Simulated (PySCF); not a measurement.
**Ionisation energy of Bh⁷⁴⁺ by level of theory**

Bh⁷⁴⁺ [Ar] 3d10 4s2 4p3 [4p1/2^2 4p3/2^1, M_J = 3/2] → Bh⁷⁵⁺ [Ar] 3d10 4s2 4p2 [4p1/2^2, M_J = 0], as a difference of total energies. All numbers are calculated (PySCF 2.14, the two-component X2C-1e Hamiltonian, in an even-tempered Gaussian basis (15 s from 16 bohr⁻², ratio 2.8; 14 p from 21 bohr⁻², ratio 2.8; 9 d from 37 bohr⁻², ratio 2.8; 4 f from 85 bohr⁻², ratio 3)). Correlated levels: [Ne] frozen; the 74 highest virtual spinors dropped. "Screened" scales the spin-orbit matrix elements by Boettger's factors to mimic the two-electron term; Breit and QED terms are absent.

```
                    method  ionisation energy (eV)
 GHF (screened spin-orbit)                  5817.1
GMP2 (screened spin-orbit)                  5818.0
```

Breit and QED terms and the two-electron picture change are absent.

The labels give the starting determinants; with spin-orbit coupling the two ends relaxed to ⟨J²⟩ = 3.75, ⟨L²⟩ = 2.90, ⟨S²⟩ = 1.70 and ⟨J²⟩ = 0.00, ⟨L²⟩ = 1.54, ⟨S²⟩ = 1.54.

For comparison: 5830 ± 90 eV (theoretical estimate listed by NIST; NIST Atomic Spectra Database, ionization energies).
